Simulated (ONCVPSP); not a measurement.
Rn ONCV: all-electron and pseudo phase curves

* Element: Rn (Z = 86)
* Generator: ONCVPSP 4.0.1
* Type: optimised norm-conserving Vanderbilt (ONCV)
* Functional: PBE
* Relativity: scalar-relativistic
* Frozen core: [Kr] 4d10 4f14
* Valence charge: 26
* Reference configuration: 5s2 5p6 5d10 6s2 6p6
* Partial waves: 5s+6s: rc 1.30 bohr, ncon 4, nbas 7, qcut 9.6 1/bohr, 2 projectors; 5p+6p: rc 1.40 bohr, ncon 3, nbas 6, qcut 11.5 1/bohr, 2 projectors; 5d: rc 1.05 bohr, ncon 3, nbas 6, qcut 10.3 1/bohr, local
* Local potential: the d channel
* Core correction: none

The phase is arctan(r·R′/R) of the radial function R(r), unwrapped; energies in Ha, scanned from -9 to 5 Ha. A pole is an energy at which the radial function vanishes at the test radius. The pseudo phase is shifted by a multiple of π to meet the all-electron one at the reference energy, and phase errors are pseudo minus all-electron; the curves can meet again beyond the range given. Levels narrower than the energy grid can be missing from the lists of poles.

```json
{"channel": "s", "radius (bohr)": "1.32", "reference energy (Ha)": "-0.80", "poles, all-electron": "-6.91", "poles, pseudo": "-6.91", "unbroken range about the reference energy with phases within 0.05 rad": "the whole range", "phase error 1 Ha above the reference energy (rad)": "-0.001"}
{"channel": "p", "radius (bohr)": "1.42", "reference energy (Ha)": "-0.28", "poles, all-electron": "-4.09", "poles, pseudo": "-4.09", "unbroken range about the reference energy with phases within 0.05 rad": "the whole range", "phase error 1 Ha above the reference energy (rad)": "+0.001"}
{"channel": "d", "radius (bohr)": "1.07", "reference energy (Ha)": "-1.70", "poles, all-electron": "4.07", "poles, pseudo": "3.75", "unbroken range about the reference energy with phases within 0.05 rad": "the whole range", "phase error 1 Ha above the reference energy (rad)": "-0.001"}
```

Phases in the s channel:

```
E (Ha)  all-electron  pseudo
 -8.96         1.050   1.049
 -8.24         0.378   0.377
 -7.52        -1.296  -1.296
 -6.80        -1.595  -1.595
 -6.08        -1.699  -1.699
 -5.36        -1.764  -1.764
 -4.64        -1.819  -1.820
 -3.92        -1.877  -1.877
 -3.20        -1.946  -1.946
 -2.48        -2.039  -2.040
 -1.76        -2.181  -2.182
 -1.04        -2.420  -2.421
 -0.32        -2.845  -2.845
  0.40        -3.442  -3.443
  1.12        -3.919  -3.921
  1.84        -4.191  -4.194
  2.56        -4.346  -4.351
  3.28        -4.444  -4.449
  4.00        -4.511  -4.517
  4.72        -4.560  -4.567
```

The ONCVPSP run behind this took 3.5 s (wall time) on one thread (processor not recorded).
